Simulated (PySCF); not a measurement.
C$_{2}$H$_{6}$Si, singlet, geometry from GFN2-xTB; B3LYP/cc-pVDZ, ddCOSMO(water) run with PySCF.

Input for PySCF:
```python
from pyscf import gto, scf, dft, solvent

mol = gto.Mole()
mol.atom = '''
    Si    1.01182650   -0.37566295   -0.19323800
    C    -0.61046738    0.57665313   -0.19093976
    C    -1.65073301    0.30869535    0.58226653
    H     1.25066857   -0.90292995   -1.54015823
    H     0.94165084   -1.47464981    0.77008596
    H     2.09999469    0.53849574    0.16679352
    H    -0.68971349    1.41000921   -0.88067137
    H    -2.56570804    0.88227645    0.55246196
    H    -1.63526118   -0.50601131    1.28885952
'''
mol.basis = 'cc-pvdz'
mol.verbose = 4
mol.build()

mf = dft.RKS(mol)
mf.xc = 'b3lyp'
mf = mf.ddCOSMO()
mf.with_solvent.eps = 78.3553
mf.kernel()
```

Problem. Write the output that PySCF gives for this input, abridged.

Solution. 
```
PySCF version 2.14.0

[INPUT] verbose = 4
[INPUT] num. atoms = 9
[INPUT] num. electrons = 32
[INPUT] charge = 0
[INPUT] spin (= nelec alpha-beta = 2S) = 0
[INPUT] symmetry False subgroup None
[INPUT] Mole.unit = angstrom
[INPUT] Symbol           X                Y                Z      unit          X                Y                Z       unit  Magmom
[INPUT]  1 Si     1.011826500000  -0.375662950000  -0.193238000000 AA    1.912074970577  -0.709900090646  -0.365166896859 Bohr   0.0
[INPUT]  2 C     -0.610467380000   0.576653130000  -0.190939760000 AA   -1.153616156181   1.089716484573  -0.360823852690 Bohr   0.0
[INPUT]  3 C     -1.650733010000   0.308695350000   0.582266530000 AA   -3.119433293679   0.583349667427   1.100324273201 Bohr   0.0
[INPUT]  4 H      1.250668570000  -0.902929950000  -1.540158230000 AA    2.363421069901  -1.706290315167  -2.910477243195 Bohr   0.0
[INPUT]  5 H      0.941650840000  -1.474649810000   0.770085960000 AA    1.779462192567  -2.786684270542   1.455251556773 Bohr   0.0
[INPUT]  6 H      2.099994690000   0.538495740000   0.166793520000 AA    3.968414827141   1.017609467845   0.315194072152 Bohr   0.0
[INPUT]  7 H     -0.689713490000   1.410009210000  -0.880671370000 AA   -1.303369600518   2.664531240014  -1.664227695046 Bohr   0.0
[INPUT]  8 H     -2.565708040000   0.882276450000   0.552461960000 AA   -4.848485511195   1.667260856654   1.044001798640 Bohr   0.0
[INPUT]  9 H     -1.635261180000  -0.506011310000   1.288859520000 AA   -3.090195772333  -0.956222791832   2.435591505838 Bohr   0.0

nuclear repulsion = 98.1566690941714
number of shells = 33
number of NR pGTOs = 135
number of NR cGTOs = 76
basis = cc-pvdz
ecp = {}

******** <class 'pyscf.solvent._attach_solvent.ddCOSMORKS'> ********
method = ddCOSMORKS
initial guess = minao
damping factor = 0
level_shift factor = 0
DIIS = <class 'pyscf.scf.diis.CDIIS'>
diis_start_cycle = 1
diis_space = 8
diis_damp = 0
SCF conv_tol = 1e-09
SCF conv_tol_grad = None
SCF max_cycles = 50
direct_scf = True
direct_scf_tol = 1e-13
XC library pyscf.dft.libxc version 7.1.2
    S. Lehtola, C. Steigemann, M. J. T. Oliveira, and M. A. L. Marques,  SoftwareX 7, 1–5 (2018)
XC functionals = b3lyp
    P. J. Stephens, F. J. Devlin, C. F. Chabalowski, and M. J. Frisch,  J. Phys. Chem. 98, 11623 (1994)
radial grids:
    Treutler-Ahlrichs [JCP 102, 346 (1995); DOI:10.1063/1.469408] (M4) radial grids

becke partition: Becke, JCP 88, 2547 (1988); DOI:10.1063/1.454033
pruning grids: <function nwchem_prune>
grids dens level: 3
symmetrized grids: False
atomic radii adjust function: <function treutler_atomic_radii_adjust>
small_rho_cutoff = 0
******** <class 'pyscf.solvent.ddcosmo.ddCOSMO'> ********
lebedev_order = 17 (110 grids per sphere)
lmax = 6
eta = 0.1
eps = 78.3553
frozen = False
equilibrium_solvation = False
radial grids:
    Treutler-Ahlrichs [JCP 102, 346 (1995); DOI:10.1063/1.469408] (M4) radial grids

becke partition: Becke, JCP 88, 2547 (1988); DOI:10.1063/1.454033
pruning grids: <function nwchem_prune>
grids dens level: 3
symmetrized grids: False
atomic radii adjust function: <function treutler_atomic_radii_adjust>
Set gradient conv threshold to 3.16228e-05
Initial guess from minao.
tot grids = 106264
tot grids = 106264
ddCOSMO E_diel = -0.00018881355373747
Solvent Energy = -0.00018881355373747
init E= -369.320364818754
  HOMO = -0.316875436377181  LUMO = -0.0831929040545121  gap/eV = 6.35883
ddCOSMO E_diel = -0.00177643679166161
Solvent Energy = -0.00177643679166161
cycle= 1 E= -369.275016576597  delta_E= 0.0453  |g|= 0.295  |ddm|= 2.49
  HOMO = -0.218841173518096  LUMO = 0.0356719432278281  gap/eV = 6.92565
ddCOSMO E_diel = -0.000926333966626827
Solvent Energy = -0.000926333966626827
cycle= 2 E= -369.268871472314  delta_E= 0.00615  |g|= 0.329  |ddm|= 0.571
  HOMO = -0.277228697493171  LUMO = -0.00753323265686268  gap/eV = 7.33879
ddCOSMO E_diel = -0.00105848251981932
Solvent Energy = -0.00105848251981932
cycle= 3 E= -369.300052701612  delta_E= -0.0312  |g|= 0.0246  |ddm|= 0.322
  HOMO = -0.27678142404361  LUMO = -0.00690698069597184  gap/eV = 7.34366
ddCOSMO E_diel = -0.00107188538516735
Solvent Energy = -0.00107188538516735
cycle= 4 E= -369.300084582854  delta_E= -3.19e-05  |g|= 0.0235  |ddm|= 0.0351
  HOMO = -0.27626244208533  LUMO = -0.0063787041507517  gap/eV = 7.34391
ddCOSMO E_diel = -0.00105403719473088
Solvent Energy = -0.00105403719473088
cycle= 5 E= -369.300230893692  delta_E= -0.000146  |g|= 0.00156  |ddm|= 0.0181
  HOMO = -0.276326328546414  LUMO = -0.00646395137811062  gap/eV = 7.34333
ddCOSMO E_diel = -0.00105509278009167
Solvent Energy = -0.00105509278009167
cycle= 6 E= -369.30023171281  delta_E= -8.19e-07  |g|= 0.000131  |ddm|= 0.00181
  HOMO = -0.276312219924126  LUMO = -0.00644267564133383  gap/eV = 7.34352
ddCOSMO E_diel = -0.0010551537035384
Solvent Energy = -0.0010551537035384
cycle= 7 E= -369.300231718455  delta_E= -5.65e-09  |g|= 2.51e-05  |ddm|= 0.000154
  HOMO = -0.276311527780317  LUMO = -0.00644257402919912  gap/eV = 7.34351
ddCOSMO E_diel = -0.00105516151420481
Solvent Energy = -0.00105516151420481
cycle= 8 E= -369.300231718651  delta_E= -1.96e-10  |g|= 6.12e-06  |ddm|= 3.54e-05
  HOMO = -0.276310819998124  LUMO = -0.00644199976077919  gap/eV = 7.34350
ddCOSMO E_diel = -0.00105517117657234
Solvent Energy = -0.00105517117657234
Extra cycle  E= -369.300231718658  delta_E= -6.59e-12  |g|= 4.06e-06  |ddm|= 1.2e-05
converged SCF energy = -369.300231718658
```
